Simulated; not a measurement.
Values are calculated unless marked as measured or tabulated.
Ag2+, configuration [Kr] 4d(3/2: 4, 5/2: 4) 5s1 (not the ground configuration). Level of theory: Dirac Kohn-Sham, relativistic LDA (MacDonald-Vosko exchange, VWN5 correlation), spin-unpolarised, spherical densities, finite nucleus; Fermi nuclear charge, rms radius 4.5454 fm (a radial shooting solver on a logarithmic mesh with Libxc functionals).

X-ray form factor f0, the Fourier transform of the density (f0(0) = 45):

| sin(theta)/lambda (1/angstrom) | f0 (electrons) |
|---|---|
| 0.05 | 44.397 |
| 0.1 | 42.736 |
| 0.15 | 40.369 |
| 0.2 | 37.675 |
| 0.25 | 34.938 |
| 0.3 | 32.330 |
| 0.4 | 27.804 |
| 0.5 | 24.301 |
| 0.6 | 21.676 |
| 0.8 | 18.031 |
| 1 | 15.254 |
| 1.25 | 12.193 |
| 1.5 | 9.677 |
| 2 | 6.656 |

Cost: the run behind this took 0.15 s (wall time) on one thread (processor not recorded).
